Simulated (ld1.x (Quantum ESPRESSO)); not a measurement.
PBE TM dataset for Gd, scalar-relativistic all-electron reference.

ld1.x (Quantum ESPRESSO) 7.5 input, shortened:

```
&input
   title='Gd', zed=64., rel=1, dft='PBE', iswitch=3,
   config='[Xe] 4f7 5d1 6s2 6p0'
 /
 &inputp
   pseudotype=2, tm=.true., lloc=2,
   nlcc=.false.
 /
3
5S  1  0   2.00   0.00  2.00  2.00  0.0
5P  2  1   6.00   0.00  2.15  2.15  0.0
5D  3  2   1.00   0.00  2.65  2.65  0.0
 &test
   configts(1)='5s2 5p6 5d1 6s2 6p0'
 /
```

Occupied shells without a wave of their own: 6s. They enter only through the test configuration that unscreens the potential.

All-electron outer shells of the reference configuration (PBE, scalar-relativistic, ld1.x):

```json
{"shell": "4d", "level (eV)": "-147.72", "outermost node (bohr)": "0.27", "outermost maximum (bohr)": "0.56"}
{"shell": "5s", "level (eV)": "-49.74", "outermost node (bohr)": "0.65", "outermost maximum (bohr)": "1.20"}
{"shell": "5p", "level (eV)": "-27.26", "outermost node (bohr)": "0.70", "outermost maximum (bohr)": "1.35"}
{"shell": "4f", "level (eV)": "-8.70", "outermost node (bohr)": "–", "outermost maximum (bohr)": "0.56"}
{"shell": "6s", "level (eV)": "-4.13", "outermost node (bohr)": "1.60", "outermost maximum (bohr)": "3.37"}
{"shell": "5d", "level (eV)": "-2.53", "outermost node (bohr)": "0.79", "outermost maximum (bohr)": "1.95"}
{"shell": "6p", "level (eV)": "-1.33", "outermost node (bohr)": "1.93", "outermost maximum (bohr)": "4.55"}
```

Calculated quality:

| Quantity | Value |
| --- | --- |
| Cutoffs needed | 35 Ry and 50 Ry (the cutoffs (Ry, on a coarse ladder) from which the occupation-weighted sum of valence levels, in a spherical-Bessel basis at the reference potential, stays within 10 and 1 mRy of its value at 400 Ry) |
| Ghost test | no extra level below or beside the all-electron valence levels (s, p, d, f tested) (spherical-Bessel basis up to 400 Ry, 20 bohr box) |
| Largest excitation error | +1739 meV (all-electron minus pseudo) for 5s2 5p6 5d0 6s0 6p0, out of 7 test configurations |

The potential misses its own reference levels by up to 0.4 eV.

Generation and tests took about 3.1 s on one core of a shared server CPU.
